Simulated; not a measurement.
Values are calculated unless marked as measured or tabulated.
All-electron atom: Au31+ in [Kr] 4d10 4f2. Code: a radial shooting solver on a logarithmic mesh with Libxc functionals. Model: Dirac Kohn-Sham, exchange-only PBE, spin-unpolarised, spherical densities, finite nucleus; open shells are shared between the two j in proportion to 2j + 1; Fermi nuclear charge, rms radius 5.4371 fm.

Unscreened Slater integrals over Kohn-Sham orbitals (eV). Large and small components are both included. Empty in this configuration: 5s1/2.

integral          value
F0(4f7/2,4f7/2)  62.659
F2(4f7/2,4f7/2)  33.253
F4(4f7/2,4f7/2)  21.716
F6(4f7/2,4f7/2)  15.894
F0(4f7/2,4f5/2)  62.918
F2(4f7/2,4f5/2)  33.348
F4(4f7/2,4f5/2)  21.769
G2(4f7/2,4f5/2)  33.119
G4(4f7/2,4f5/2)  21.626
G6(4f7/2,4f5/2)  15.827
F0(4f7/2,4d5/2)  60.307
F2(4f7/2,4d5/2)  30.202
F4(4f7/2,4d5/2)  19.656
G1(4f7/2,4d5/2)  31.720
G3(4f7/2,4d5/2)  21.664
G5(4f7/2,4d5/2)  15.853
F0(4f7/2,4d3/2)  60.921
F2(4f7/2,4d3/2)  30.618
G3(4f7/2,4d3/2)  22.104
G5(4f7/2,4d3/2)  16.138
F0(4f7/2,5s1/2)  41.303
G3(4f7/2,5s1/2)  4.4891
F0(4f5/2,4f5/2)  63.181
F2(4f5/2,4f5/2)  33.450
F4(4f5/2,4f5/2)  21.826
F0(4f5/2,4d5/2)  60.531
F2(4f5/2,4d5/2)  30.206
F4(4f5/2,4d5/2)  19.623
G1(4f5/2,4d5/2)  31.503
G3(4f5/2,4d5/2)  21.522
G5(4f5/2,4d5/2)  15.750
F0(4f5/2,4d3/2)  61.154
F2(4f5/2,4d3/2)  30.632
G1(4f5/2,4d3/2)  32.560
G3(4f5/2,4d3/2)  22.127
F0(4f5/2,5s1/2)  41.375
G3(4f5/2,5s1/2)  4.4393
F0(4d5/2,4d5/2)  59.131
F2(4d5/2,4d5/2)  30.193
F4(4d5/2,4d5/2)  20.500
F0(4d5/2,4d3/2)  59.681
F2(4d5/2,4d3/2)  30.417
G2(4d5/2,4d3/2)  30.266
G4(4d5/2,4d3/2)  20.555
F0(4d5/2,5s1/2)  40.922
G2(4d5/2,5s1/2)  4.7679
F0(4d3/2,4d3/2)  60.254
F2(4d3/2,4d3/2)  30.681
F0(4d3/2,5s1/2)  41.089
G2(4d3/2,5s1/2)  4.6230
F0(5s1/2,5s1/2)  34.450

The calculation behind this took 0.29 s of wall time on one thread (processor not recorded).
